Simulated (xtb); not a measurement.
C₄H₆AlF, SMILES [CH]([Al]([CH]=C)[F])=C. All values are semi-empirical tight-binding results from xtb (GFN2-xTB unless named), good for trends rather than for accurate numbers. Geometry optimised at GFN2-xTB. The structure was generated by enumeration; whether it is a known compound was not checked. Other conformers were not sampled.

For metal compounds this method's bond lengths and energies can be far off.

Computed properties:
```yaml
point_group_as_xtb_finds_it: C2
orbital_gap: 3.63 eV
zero_point_energy: 51.7 kcal/mol
G − E(el) at 298.15 K (modified RRHO): 30.7 kcal/mol
```
